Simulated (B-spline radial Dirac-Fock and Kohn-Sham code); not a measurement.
Magnetic form factor of the 5f shell of Fm³⁺

System: the Fm³⁺ ion in the configuration [Rn] 5f9 6d2 (an excited configuration).

Calculated with an atomic code on a B-spline grid, using configuration-average Dirac-Fock orbitals. ⟨j_K⟩ is the integral of the 5f radial density with the spherical Bessel function j_K(4πsr), s = sin θ/λ.

```
s (Å⁻¹)     ⟨j0⟩     ⟨j2⟩    ⟨j4⟩    ⟨j6⟩
      0   1.0000   0.0000  0.0000  0.0000
   0.05   0.9785   0.0086  0.0000  0.0000
    0.1   0.9170   0.0325  0.0005  0.0000
   0.15   0.8236   0.0674  0.0023  0.0001
    0.2   0.7095   0.1071  0.0064  0.0003
   0.25   0.5865   0.1457  0.0134  0.0009
    0.3   0.4650   0.1785  0.0234  0.0022
   0.35   0.3526   0.2026  0.0357  0.0044
    0.4   0.2543   0.2166  0.0495  0.0077
   0.45   0.1724   0.2210  0.0636  0.0121
    0.5   0.1072   0.2168  0.0771  0.0175
    0.6   0.0223   0.1894  0.0987  0.0302
    0.7  -0.0157   0.1487  0.1107  0.0436
    0.8  -0.0240   0.1060  0.1125  0.0554
    0.9  -0.0169   0.0681  0.1060  0.0642
      1  -0.0040   0.0385  0.0939  0.0692
    1.1   0.0091   0.0175  0.0788  0.0705
    1.2   0.0195   0.0044  0.0629  0.0686
    1.4   0.0296  -0.0049  0.0344  0.0580
    1.6   0.0281  -0.0019  0.0144  0.0431
```

Radial moments of the shell: ⟨r²⟩ = 1.181, ⟨r⁴⟩ = 2.569, ⟨r⁶⟩ = 9.750 in powers of bohr.
